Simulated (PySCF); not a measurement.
Isomers of C7H10Ge, mass 167.999 u with the commonest isotopes. Level of theory: PBE0-D3(BJ)/def2-SVP geometry optimisation, gas phase in PySCF 2.14.0. One conformer each, none proved a minimum here; rigid rotors.

Question: Order these by out-of-plane moment Σ m c² = (Ia + Ib − Ic)/2, largest first.
A. `[CH2:1]=[C:2]([CH3:3])[C:4]1=[CH:5][CH:6]=[CH:7][GeH2:8]1` with C1–C2–C4–C5 180°
B. `[GeH2]1[CH2]C=C[C@@H]1C#CC`
C. `[CH2:1]=[C:2]([CH3:3])[GeH:4]1[CH:5]=[CH:6][CH:7]=[CH:8]1` with C1–C2–Ge4–C5 1°
D. `CC#CC1=C[CH2][GeH2][CH2]1`

Answer: C (58.78 u·Å²), B (36.19 u·Å²), D (7.91 u·Å²), A (4.75 u·Å²).

Question: Order these by radius of gyration √(Σ m r²/M), largest first.
A. `[CH2:1]=[C:2]([CH3:3])[C:4]1=[CH:5][CH:6]=[CH:7][GeH2:8]1` with C1–C2–C4–C5 180°
B. `[C](/[GeH3])(=C\C#CC=C)C`
C. `CC#C[C@H]1C=C[CH2][GeH2]1`
D. `CC#CC1[CH2][GeH2][CH2]C=1`
E. `[CH2:1]=[C:2]([CH3:3])[GeH:4]1[CH:5]=[CH:6][CH:7]=[CH:8]1` with C1–C2–Ge4–C5 1°

Answer: B (2.857 Å), D (2.423 Å), C (2.142 Å), A (1.959 Å), E (1.842 Å).

Question: Order these by rotational constant C, smallest first.
A. `[CH2:1]=[C:2]([CH3:3])[C:4]1=[CH:5][CH:6]=[CH:7][GeH2:8]1` with C1–C2–C4–C5 180°
B. `CC#C[C@H]1C=C[CH2][GeH2]1`
C. `[C](/C)(=C/C#CC=C)[GeH3]`
D. `CC#CC1=C[CH2][GeH2][CH2]1`
E. `[CH2:1]=[C:2]([CH3:3])[GeH:4]1[CH:5]=[CH:6][CH:7]=[CH:8]1` with C1–C2–Ge4–C5 1°

Answer: C (369.7 MHz), D (516.6 MHz), B (688.2 MHz), A (789.6 MHz), E (988.5 MHz).

| SMILES | point group | Ia (u·Å²) | Ib (u·Å²) | Ic (u·Å²) | κ | μa (D) | μb (D) | μc (D) |
| --- | --- | --- | --- | --- | --- | --- | --- | --- |
| C=C(C)[C]1=CC=[CH][GeH2]1 | Cs | 201.61 | 447.91 | 640.03 | -0.61 | 0.36 | 0.55 | 0.00 |
| C=[C](C)[GeH]1[CH]=CC=[CH]1 | C1 | 172.17 | 456.63 | 511.24 | -0.88 | 0.32 | 0.06 | 0.37 |
| CC#CC1=C[CH2][GeH2][CH2]1 | near Cs | 107.17 | 886.97 | 978.33 | -0.97 | 0.63 | 0.05 | 0.00 |
| CC#C[C@H]1C=C[CH2][GeH2]1 | C1 | 197.25 | 609.50 | 734.38 | -0.85 | 0.19 | 0.13 | 0.31 |
| C=CC#C/C=[C](\C)[GeH3] | – | 87.30 | 1289.05 | 1366.96 | -0.99 | 0.41 | 0.53 | 0.00 |

Run times: 5 timed runs behind this (PBE0-D3(BJ)/def2-SVP geometry optimisation; inputs of 18 atoms) needed 68 s to 6.9 min of wall time each (median 3.6 min), on one thread of various Arm Neoverse processors (where recorded). Some hosts were shared, so the times are rough.
